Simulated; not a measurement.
Spin states of B(Me)3, started from a rough parent molecule geometry. Each multiplicity (1, 3) was relaxed separately from this start (or a copy with other small noise):

```xyz
13

B      0.0163    -0.0045    -0.0158
C      1.5320    -0.1757    -0.3694
H      1.8924    -1.1116    -0.2054
H      2.1475     0.5390     0.2266
H      1.7007     0.1348    -1.4103
C     -0.5496    -0.6647     1.3385
H     -1.1654    -1.5388     1.0708
H     -1.1870    -0.0150     1.8729
H      0.2203    -1.0271     1.9965
C     -0.9581     0.8430    -0.9000
H     -1.9803     0.9793    -0.5288
H     -1.1255     0.2739    -1.8762
H     -0.5432     1.7673    -1.1994
```

Charge 0. Energies are electronic, without zero-point terms. Runs at multiplicity 5 are not shown (unconverged, doubtful or too high), so this orders the listed states alone. The multiplicity alone is fixed; the spatial state is the one that the search reached.

Results with r2SCAN/def2-TZVP (unrestricted):

| state | ΔE (kcal/mol) | <S²> | point group | bonding | Hessian |
|---|---|---|---|---|---|
| singlet | 0.0 | 0.00 | C1 | same bonds, trigonal planar | minimum |
| triplet | 97.3 | 2.01 | Cs | unit of C2H6B + CH3 held by a long B···C bond of 2.10 Å | minimum |

- singlet: distances B1–C2 1.569 Å, B1–C6 1.569 Å, B1–C10 1.570 Å; angles at B1 120, 120, 120°.
- triplet: distances B1–C6 1.571 Å, B1–C10 1.571 Å; angles at B1 128°.

triplet: Which piece holds the spin is not read from the run.
